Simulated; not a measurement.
CH7BOSi2, SMILES `O[SiH]1B[SiH2]C1`. The species carries charge 0 and has multiplicity 1.

Z-matrix (Å, degrees):
```
Si
B 1 1.883
Si 1 2.570 2 51.1
O 1 1.631 2 136.1 3 -168.5
C 1 1.853 2 99.1 3 -8.4
H 1 1.800 2 41.8 3 -95.5
H 2 1.187 1 137.8 3 -168.2
H 3 1.489 1 118.9 2 101.5
H 3 1.490 1 131.8 2 -91.4
H 4 0.961 1 118.2 2 152.2
H 5 1.092 1 113.2 2 121.1
H 5 1.091 1 118.8 2 -109.0
```

(1) What are the harmonic wavenumbers in cm⁻¹ at PBE0-D4/def2-TZVP (finite differences of forces, unscaled)? (Best estimate.)

(2) Is this a minimum?

(3) Give the ideal-gas thermochemistry at 298.15 K and 1 bar (rigid rotor, harmonic oscillator; point group C1, symmetry number 1).

(4) And at 400, 500, 600, 800 and 1000 K?

## Answers

(1) Computed: 106, 231, 246, 365, 381, 473, 557, 575, 587, 608, 678, 700, 742, 751, 787, 817, 874, 896, 932, 956, 992, 1136, 1382, 1930, 2197, 2208, 2692, 3089, 3151, 3886.

(2) Yes, all 30 modes are real.

(3) Zero-point energy 208.9 kJ/mol; H(298) − E = 229.8 kJ/mol; entropy 337.6 J/(mol·K), of which translation 166.5, rotation 112.4, vibration 58.7; G(298) − E = 129.1 kJ/mol.

(4) 
| T (K) | H − E (kJ/mol) | S (J/mol/K) | G − E (kJ/mol) |
| --- | --- | --- | --- |
| 400 | 243.9 | 378.0 | 92.7 |
| 500 | 260.2 | 414.3 | 53.0 |
| 600 | 278.3 | 447.3 | 9.9 |
| 800 | 318.5 | 505.0 | -85.5 |
| 1000 | 362.5 | 554.0 | -191.5 |

Wall times of runs on this molecule (12 atoms): PBE0-D4/def2-TZVP relaxation, 29 s; PBE0-D4/def2-TZVP vibrational analysis, 2 min. They ran on 4 threads of AMD EPYC 9R14. The hosts were shared, so the times are rough. The program was a development build.
